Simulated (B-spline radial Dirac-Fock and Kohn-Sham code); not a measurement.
## Binding energies of Ra¹³⁺

System: the Ra¹³⁺ ion, [Xe] 4f14 5d7; nuclear rms radius 5.7211 fm (A = 226).

These are calculated numbers from a radial B-spline solver; the model is relaxed Dirac-Fock hole states (ΔSCF) with Breit and QED corrections and a finite nucleus. The model has no electron correlation. Energies are counted from the vacuum level. Subshells whose hole state is unreliable or did not converge are left out.

All terms are in eV, carry their sign (relaxation lowers the binding energy) and add up to the binding energy; ⟨r⟩ is the mean radius of the orbital in the initial state.

| subshell | −ε (Koopmans) | relaxation | Gaunt | retardation | self-energy | vacuum polarisation | binding energy | ⟨r⟩ (bohr) |
| --- | --- | --- | --- | --- | --- | --- | --- | --- |
| 1s | 104869.2 | -93.92 | -454.77 | 43.53 | -285.72 | 66.97 | 104145.3 | 0.015 |
| 2s | 19611.7 | -53.78 | -53.94 | 4.10 | -45.33 | 10.16 | 19472.9 | 0.060 |
| 2p1/2 | 18862.4 | -59.24 | -91.48 | 9.06 | -3.03 | 0.99 | 18718.7 | 0.049 |
| 2p3/2 | 15782.8 | -54.02 | -59.29 | 13.75 | -4.04 | -0.31 | 15678.9 | 0.059 |
| 3s | 5106.4 | -27.74 | -10.45 | 0.77 | -10.63 | 2.36 | 5060.7 | 0.157 |
| 3p1/2 | 4767.9 | -29.19 | -17.88 | 1.48 | -0.97 | 0.25 | 4721.6 | 0.148 |
| 3p3/2 | 4058.8 | -26.34 | -11.15 | 2.73 | -1.06 | -0.09 | 4022.9 | 0.165 |
| 3d5/2 | 3372.7 | -28.87 | -5.57 | 0.84 | 0.32 | -0.10 | 3339.3 | 0.148 |
| 4s | 1457.0 | -9.65 | -2.36 | 0.18 | -2.78 | 0.62 | 1443.0 | 0.343 |
| 4p1/2 | 1305.6 | -9.74 | -4.10 | 0.33 | -0.21 | 0.06 | 1292.0 | 0.343 |
| 4p3/2 | 1122.4 | -8.29 | -2.32 | 0.64 | -0.23 | -0.03 | 1112.2 | 0.377 |
| 4d5/2 | 843.7 | -8.11 | -0.72 | 0.13 | 0.11 | -0.03 | 835.0 | 0.387 |
| 4f5/2 | 522.7 | -8.58 | 0.09 | -0.07 | 0.16 | -0.02 | 514.2 | 0.382 |
| 4f7/2 | 514.2 | -8.34 | 0.33 | -0.07 | 0.13 | -0.02 | 506.2 | 0.387 |
| 5s | 475.6 | -1.65 | -0.54 | 0.04 | -0.67 | 0.15 | 472.9 | 0.726 |
| 5p1/2 | 415.1 | -1.54 | -0.88 | 0.07 | -0.04 | 0.01 | 412.7 | 0.755 |
| 5p3/2 | 372.4 | -1.21 | -0.48 | 0.14 | -0.04 | -0.01 | 370.9 | 0.822 |
| 5d | 278.5 | -0.90 | -0.13 | 0.02 | 0.04 | -0.01 | 277.5 | 0.929 |

For the deepest level, K (1s), the Breit terms make up -0.395 % of the binding energy, QED -0.210 % and orbital relaxation -0.090 %.

Going to the tabulated ground configuration of the next ion removes an electron from O4,5 (5d), computed at 277.5 eV. NIST lists 274 ± 3 eV as the ionisation energy of this species (theoretical), -3.54 eV from the computed value. Where a p, d or f shell is open in either ion the computed value averages over both j values and all terms, while the table refers to the lowest levels; that difference holds spin-orbit splitting (largest in heavy or highly charged ions), term energies where several electrons share open shells, and correlation, and it can reach 10 % or more.
